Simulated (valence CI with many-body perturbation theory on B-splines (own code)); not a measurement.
# Level structure of Ds60+

Method: configuration interaction combined with many-body perturbation theory (CI+MBPT): four valence electrons over a frozen Dirac-Fock core [Kr] 4d10, a basis of 8 s, 8 p, 9 d, 9 f, 6 g, 3 h, 2 i functions for each j, with the one-electron correlation potential Σ1, the two-electron term Σ2, the three-electron term Σ3, Breit, model QED; selected CI, second order for the rest, scaled by the run's own slope (own B-spline code, finite nucleus).

No measured spectrum was set against this ion. As an estimate, large intervals hold to a few tenths of a per cent, small ones and those within an open d or f shell to about a per cent. Only levels of the ground parity were solved; by the run's estimate the other parity begins above the list, which can be wrong where configurations are misplaced. The start configuration was taken from a lighter ion of the sequence.

Levels 46 to 63 of 63, with energies above the lowest level, (4f5/2^4) J=4. "Leading %" is the weight of the configuration and term that name the level; weights of strongly mixed levels are sums over their largest components and can fall short. In the jj column 3d3/2^4 stands for four electrons in 3d with j = 3/2. Lifetimes count E1, E2, E3, M1 and M2 decay at the calculated energies, and are blank where another channel may lead or the interval is too uncertain; long ones can be off by a factor of two.

```
No.  Configuration  Term  J  E (cm⁻¹)  Leading %              Leading jj  Lifetime
 46            4f4    5D  2    764720         54  4f5/2^2 4f7/2^2 (96 %)   1.11 μs
 47            4f4    3H  5    768320         32  4f5/2^2 4f7/2^2 (92 %)          
 48            4f4    3G  4    771150         51  4f5/2^2 4f7/2^2 (98 %)   2.81 μs
 49            4f4    3F  3    771840         45  4f5/2^2 4f7/2^2 (95 %)   1.89 μs
 50            4f4    3G  3    777310         33  4f5/2^2 4f7/2^2 (96 %)          
 51            4f4    1L  8    778580         54  4f5/2^2 4f7/2^2 (99 %)          
 52            4f4    5D  0    791340         58  4f5/2^2 4f7/2^2 (97 %)    714 ns
 53            4f4    3K  7    793290         54  4f5/2^2 4f7/2^2 (99 %)          
 54            4f4    3H  5    820720         41  4f5/2^2 4f7/2^2 (94 %)          
 55            4f4    1I  6    826240         49  4f5/2^2 4f7/2^2 (97 %)   10.3 μs
 56            4f4    3G  3    827070         40  4f5/2^2 4f7/2^2 (96 %)   1.58 μs
 57            4f4    3G  4    836290         30  4f5/2^2 4f7/2^2 (96 %)          
 58            4f4    3P  2    839130         33  4f5/2^2 4f7/2^2 (94 %)          
 59            4f4    3P  1    856380         45  4f5/2^2 4f7/2^2 (95 %)   1.40 μs
 60            4f4    3H  4    893610         44  4f5/2^2 4f7/2^2 (90 %)   1.46 μs
 61            4f4    3F  2    908500         53  4f5/2^2 4f7/2^2 (91 %)   1.08 μs
 62            4f4    3H  6    923340         66  4f5/2^2 4f7/2^2 (91 %)          
 63            4f4    3K  7    928030         44    4f5/2 4f7/2^3 (98 %)    592 ns
```

Where two levels of one J and parity lie close, their mixing, g and order are uncertain.

The run behind this took 3.5 min of wall time on one thread of Intel Xeon at 2.3 GHz. The host was shared with other jobs.
